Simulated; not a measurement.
Calculated with an electronic-structure code (gas phase, PBE0-D4/def2-TZVP geometries, no zero-point term in ΔE). CCSD(T)/CBS is the MP2 limit (def2-TZVPP, def2-QZVPP) plus CCSD(T) − MP2 in def2-TZVPP, frozen cores. This one scheme is used for every species. DFT in def2-TZVPP. One conformer a species, not always the lowest. Close contacts that the SMILES don't draw, and that count in the energies: S···Al 2.57 Å in `C=[C]([AlH2])[SiH2]S`.

`BO[SiH2]S` + `C=[CH][AlH2]` → `C=[C]([AlH2])[SiH2]S` + `BO`  (formal exchange of groups at the Si–O bond)

CCSD(T)/CBS gives +60.7 kJ/mol.

Problem. Another level gave +54.6 kJ/mol. Which?
A. CAM-B3LYP-D4/def2-TZVPP
B. PBE0-D4/def2-TZVPP
C. r2SCAN0-D4/def2-TZVPP
D. revPBE-D4/def2-TZVPP

Solution. C. r2SCAN0-D4 54.6, revPBE-D4 33.6, CAM-B3LYP-D4 70.1, PBE0-D4 42.5 kJ/mol.

Largest T1 diagnostic among the species: 0.014.

At CCSD(T), def2-SVP lies −11.4 kJ/mol from the extrapolated value and def2-TZVPP −0.5 kJ/mol. Leaving LDA and LC-ωPBE aside and taking each functional with its dispersion term where it has one, the values, not all of them listed here, spread over 37.5 kJ/mol, from revPBE-D4 to BHLYP-D4. LDA lies −12.6 kJ/mol from PBE without D4. The D4 term adds −12.2 kJ/mol with B3LYP and −6.6 kJ/mol with PBE0; it sums over pairs of atoms, weighted by their polarisabilities, and B3LYP, whose exchange is more repulsive, gets the larger term.

B3LYP here is the variant with VWN-RPA as its local correlation; programs differ in this.

CCSD(T)/CBS has its own doubt, a few kJ/mol and more with outer-core shells, so smaller differences from it don't rank the levels.

Wall times of runs on species here (5 to 12 atoms): revPBE-D4/def2-TZVPP single point (4 runs), 0.55 to 2.7 s each; BHLYP-D4/def2-TZVPP single point (4 runs), 0.66 to 4.2 s each; PBE0-D4/def2-TZVP relaxation (4 runs), 3.9 to 58 s each; PBE0-D4/def2-TZVP vibrational analysis (4 runs), 13 s to 3.7 min each. They ran on 2 to 4 threads of Arm Neoverse V2 or Intel Xeon Platinum 8175M (where recorded). Some hosts were shared, so the times are rough. The program was a development build.
